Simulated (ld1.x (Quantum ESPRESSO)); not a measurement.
# iron (Fe): RRKJ pseudisation with PBE, fully relativistic reference atom.

- Element: Fe
- Generator: ld1.x (Quantum ESPRESSO) 7.5
- Type: norm-conserving RRKJ (Kleinman–Bylander form)
- Functional: PBE
- Relativity: fully relativistic
- Frozen core: [Ar]
- Valence charge: 8
- Reference configuration: 3d6 4s0 4p0 (charge +2)
- Partial waves: 4p (bound, empty): rc 1.85 bohr; 3d (bound): rc 1.80 bohr; 4s (bound, empty): rc 2.25 bohr
- Local potential: the s channel
- Core correction: none
- rho0: 0.02

Open shells are filled in proportion to 2j + 1 (rel_dist='average').

All-electron outer shells of the reference configuration (PBE, scalar-relativistic, ld1.x):

| shell | level (eV) | outermost node (bohr) | outermost maximum (bohr) |
| --- | --- | --- | --- |
| 3p | -78.51 | 0.30 | 0.72 |
| 3d | -25.72 | – | 0.71 |
| 4s | -20.20 | 1.00 | 2.18 |
| 4p | -14.30 | 1.08 | 2.60 |

What the tests gave:

```
Cutoffs needed           : 55 Ry and 80 Ry (the cutoffs (Ry, on a coarse ladder) from which the occupation-weighted sum of valence levels, in a spherical-Bessel basis at the reference potential, stays within 10 and 1 mRy of its value at 400 Ry)
Ghost test               : ghost states, extra bound levels that the all-electron valence spectrum of the same l lacks: p3/2 at -146.5 eV, p1/2 at -123.8 eV; a true bound ghost makes a file unfit for plane-wave use (spherical-Bessel basis up to 400 Ry, 20 bohr box)
Largest excitation error : +193 meV (all-electron minus pseudo) for 3d6 4s2 4p0, out of 7 test configurations
```

Generation and tests took about 4.5 s on one core of a shared server CPU.
